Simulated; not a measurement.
Computed with an electronic-structure code on PBE0-D4/def2-TZVP structures; ΔE is electronic, products minus reactants. CCSD(T)/CBS is the MP2 limit (def2-TZVPP, def2-QZVPP) plus CCSD(T) − MP2 in def2-TZVPP, frozen cores. DFT in def2-TZVPP. def2 core potentials past Kr. For In outer-core shells are correlated without core-valence functions, which leaves a few kJ/mol of doubt a bond.

`CC1=[N+](C)[In-]([Cl])([Cl])[N]1C` + `[CH3][Al]([SiH3])[Cl]` → `[SiH3][In]([Cl])[Cl]` + `CC1=[N+](C)[Al-]([CH3])([Cl])[N]1C`  (redistribution)

`CC1=[N+](C)[In-]([Cl])([Cl])[N]1C`:

```xyz
18

C     0.914    1.474   -0.361
C     0.136    0.240   -0.053
N     0.630   -0.972   -0.257
C     1.946   -1.214   -0.778
In   -1.172   -1.929    0.463
Cl   -1.061   -2.961    2.543
Cl   -2.532   -2.946   -1.125
N    -1.091    0.237    0.439
C    -1.850    1.419    0.742
H     1.859    1.464    0.187
H     1.158    1.501   -1.425
H     0.366    2.377   -0.103
H     2.090   -0.768   -1.770
H     2.097   -2.288   -0.880
H     2.734   -0.834   -0.117
H    -1.373    2.037    1.512
H    -2.025    2.043   -0.142
H    -2.825    1.122    1.126
```

`[CH3][Al]([SiH3])[Cl]`:

Z-matrix (Å, degrees):
```
C
Al 1 1.942
H 1 1.095 2 110.6
H 1 1.095 2 110.6 3 -117.8
H 1 1.092 2 112.4 3 121.1
Si 2 2.450 1 124.8 3 58.9
Cl 2 2.111 1 118.4 3 -121.0
H 6 1.492 2 110.4 1 -59.1
H 6 1.488 2 112.9 1 179.9
H 6 1.492 2 110.4 1 58.8
```

`[SiH3][In]([Cl])[Cl]`:

```xyz
7

Si   -0.002   -0.895   -0.902
In    0.012    0.893    0.919
Cl   -0.151    3.179    0.512
Cl    0.174    0.485    3.204
H    -1.373   -0.960   -1.468
H     0.375   -2.201   -0.310
H     0.965   -0.501   -1.956
```

`CC1=[N+](C)[Al-]([CH3])([Cl])[N]1C`:

Cartesian coordinates in Å:
```
C 1.952 0.581 0.957
C 0.683 0.337 0.217
N -0.497 0.831 0.566
C -0.706 1.697 1.691
Al -1.310 -0.069 -0.921
C -2.540 -1.534 -0.565
Cl -1.850 1.270 -2.492
N 0.577 -0.418 -0.868
C 1.680 -1.083 -1.498
H 2.066 -0.170 1.744
H 1.944 1.562 1.431
H 2.813 0.506 0.294
H -1.772 1.901 1.787
H -0.370 1.250 2.634
H -0.200 2.663 1.574
H -2.189 -2.171 0.252
H -3.533 -1.163 -0.294
H -2.672 -2.168 -1.447
H 2.206 -1.763 -0.819
H 2.413 -0.379 -1.910
H 1.305 -1.679 -2.330
```

| level | ΔE (kJ/mol) |
| --- | --- |
| LDA (SPW92) | -134.0 |
| PBE-QIDH | -130.3 |

Problem. What does CCSD(T)/CBS give? (An estimate is asked.)

Solution. The program gave: -119.2 kJ/mol. The listed levels differ from it by -14.8, -11.1 kJ/mol.

Largest T1 diagnostic among the species: 0.014.

From r2SCAN to r2SCAN0 (25 % exact exchange), in def2-TZVPP and without D4, ΔE moves by −3.5 kJ/mol. In def2-TZVPP, CCSD(T) changes the Hartree–Fock value by +15.2 kJ/mol (the triples alone add +4.3 kJ/mol) and MP2 changes it by +9.4 kJ/mol.

CCSD(T)/CBS has its own doubt, a few kJ/mol and more with outer-core shells, so smaller differences from it don't rank the levels.

Wall-clock times of runs on species here (7 to 21 atoms): PBE0-D4/def2-TZVPP single point (4 runs), 1.9 to 5 s each on 2 to 4 threads, plus one NVIDIA H100 GPU for 2 of the runs; MP2/def2-QZVPP single point (4 runs), 8.5 to 13 s each on 2 to 4 threads, plus one NVIDIA H100 GPU for 2 of the runs; PBE0-D4/def2-TZVP relaxation (4 runs), 13 to 91 s each on 2 to 4 threads, plus one NVIDIA H100 GPU for 2 of the runs; CCSD(T)/def2-TZVPP single point (4 runs), 37 s to 1.7 min each on 2 to 4 threads, plus one NVIDIA H100 GPU for 2 of the runs; PBE0-D4/def2-TZVP vibrational analysis (2 runs), 76 s to 1.7 min each on 2 to 4 threads. They ran on AMD EPYC 7R13 or Arm Neoverse V1 (where recorded). Some hosts and some GPUs were shared with other jobs. The program was a development build.
